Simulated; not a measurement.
Ionisation of the curium ion Cm2+, [Rn] 5f8, to [Rn] 5f7 as the strength of local exchange is varied. Method: scalar-relativistic Kohn-Sham, Slater X-alpha exchange (alpha = 2/3 is LDA exchange), no correlation, spin-polarised, spherical densities, finite nucleus; open shells are filled with parallel spins first (spin-orbit coupling, left out, can overturn this in heavy ions); Fermi nuclear charge, rms radius 5.8153 fm; computed with a radial shooting solver on a logarithmic mesh with Libxc functionals.

| alpha | E(Cm2+) (hartree) | exchange (hartree) | IE (eV) | -e of the level emptied (eV) | <r> of it (bohr) |
|---|---|---|---|---|---|
| 0.604 | -31127.5677 | -438.2744 | 18.780 | 12.457 (5f) | 1.342 |
| 0.667 | -31173.7185 | -484.7459 | 19.880 | 13.418 (5f) | 1.319 |
| 0.72 | -31212.5998 | -523.9505 | 20.840 | 14.267 (5f) | 1.301 |
| 0.872 | -31324.3908 | -636.9395 | 23.766 | 16.902 (5f) | 1.253 |
| 1.018 | -31432.1625 | -746.2387 | 26.800 | 19.689 (5f) | 1.214 |
| ? | -31329.5492 | -642.1627 | 23.906 | 17.030 (5f) | 1.251 |

Which alpha was used in the last row?

Answer. alpha = 0.879. NIST Atomic Spectra Database: 20.1 +/- 0.4 eV (semi-empirical). The Delta-SCF value meets it near alpha = 0.68. Open shells are spherical and high-spin; term and fine-structure splittings are not resolved. Spin-orbit splitting is averaged out at the scalar-relativistic level.

Timing: 12 timed runs behind this took 0.32 to 0.36 s of wall time each (median 0.35 s), on one thread (processor not recorded).
